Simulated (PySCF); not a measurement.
**What settings do to a single point of [Er(ox)]+**

The sound run of [Er(ox)]+ (singlet in the valence; each metal's 4f electrons, 11 of them, lie in its core potential, out of spins and levels) uses PySCF 2.14.0, RKS TPSS, Er lcecp-1-SVP with ECP57, O def2-SVP, C def2-SVP; non-relativistic Hamiltonian with scalar-relativistic core potentials where named; density fitting; no spin-orbit coupling, grid (50, 194), threshold 1e-8 Eh and 55 cycles, at the relaxed geometry:

```xyz
7

Er    0.0000    0.0000   -0.7339
O     1.2623    0.0000    0.8017
O    -1.2623    0.0000    0.8017
C     0.7897    0.0000    2.1195
C    -0.7897    0.0000    2.1195
O     1.4698    0.0000    3.0918
O    -1.4698    0.0000    3.0918
```

There Er1 has a Mulliken charge of 1.44 e and the dipole about the centre of mass is 10.14 D. Each run below changes one thing and starts from free metal ions and neutral atoms unless it says otherwise; with 55 cycles, smearing, a level shift and second-order steps follow where DIIS fails, and their cycles count. Energy shifts count from the sound run. On f atoms grids over 110 angular points are at least (60, 302).

| change | outcome | cycles | energy shift (eV) | largest force component (eV/Å) | charge on Er1 (e) | dipole about the centre of mass (D) |
| --- | --- | --- | --- | --- | --- | --- |
| start from the bare core Hamiltonian, limit 66 cycles | converged | 17 | 0.0000 | 0.00 | 1.44 | 10.14 |
| grid (30, 86) | converged | 11 | 0.10 | 0.37 | 1.43 | 10.14 |
| all coordinates × 1.12 | converged | 13 | 3.68 | 7.62 | 1.53 | 11.58 |

How does the run with this change end: threshold 1e-06?

outcome converged, cycles 10, energy shift (eV) 0.0000, largest force component (eV/Å) 0.00, charge on Er1 (e) 1.44, dipole about the centre of mass (D) 10.15.

Forces carry noise of the integration grid, about 0.01 to 0.03 eV/Å.

No frequency check is given that shows the relaxed geometry to be a minimum. An lcecp potential fixes the number of 4f electrons, so in runs with it no electron can move into or out of that shell.

Run times: 6 timed runs behind this (inputs of 7 atoms) needed 4.8 to 56 s of wall time each (median 9.4 s), on 2 threads of Intel Xeon 6975P-C (Granite Rapids). The hosts were shared, so the times are rough.
